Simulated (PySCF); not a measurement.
## Computed vibrations of Th(NH2)4

Th(NH2)4 (singlet). PySCF 2.14.0, RKS PBE0, Th Stuttgart RSC 1997 with ECP60, N def2-SVP, H def2-SVP; non-relativistic Hamiltonian with scalar-relativistic core potentials where named; density fitting; no spin-orbit coupling. Central differences of gradients.

```xyz
13

Th    0.0000    0.0000    0.0000
N     1.1885    1.3714    1.3714
H     1.5399    1.1473    2.3028
H     1.5399    2.3028    1.1473
N    -1.1885   -1.3714    1.3714
H    -1.5399   -1.1473    2.3028
H    -1.5399   -2.3028    1.1473
N     1.1885   -1.3714   -1.3714
H     1.5399   -2.3028   -1.1473
H     1.5399   -1.1473   -2.3028
N    -1.1885    1.3714   -1.3714
H    -1.5399    2.3028   -1.1473
H    -1.5399    1.1473   -2.3028
```

Run from Python with OMP_NUM_THREADS=4. Where DIIS fails, smearing, a level shift and second-order steps follow.
It took 88 s on 4 threads of Arm Neoverse V2, on a shared host.

(1) What are the harmonic wavenumbers and infrared intensities?

(2) Is this a minimum?

## Answers

(1) Modes are labelled in D2d; negative numbers are unstable modes, those under 60 cm⁻¹ near the noise; a finer grid moves soft modes by up to 10 cm⁻¹.
```tsv
cm⁻¹	km/mol	symmetry
-190	–	a2
-87	–	e
-87	–	e
69	0.0	b1
113	1.6	b2
122	0.1	e
122	0.1	e
123	0.0	a1
171	0.0	b1
319	0.0	a2
370	15.9	e
370	15.9	e
416	0.0	b1
463	109.8	e
463	109.8	e
480	0.0	a1
481	144.1	b2
504	255.7	e
504	255.7	e
518	459.4	b2
557	0.0	a1
1502	48.5	b2
1504	39.9	e
1504	39.9	e
1507	0.0	a1
3535	29.4	b2
3536	27.8	e
3536	27.8	e
3537	0.0	a1
3624	0.0	a2
3624	0.0	b1
3624	22.5	e
3624	22.5	e
```

(2) No: 3 unstable; the lowest moves the atoms so:
```
Th   0.00  0.00  0.00
N    0.00  0.01 -0.01
H    0.29 -0.14 -0.15
H   -0.29  0.15  0.14
N    0.00  0.01  0.01
H    0.29 -0.14  0.15
H   -0.29  0.15 -0.14
N    0.00 -0.01  0.01
H   -0.29 -0.15 -0.14
H    0.29  0.14  0.15
N    0.00 -0.01 -0.01
H   -0.29 -0.15  0.14
H    0.29  0.14 -0.15
```
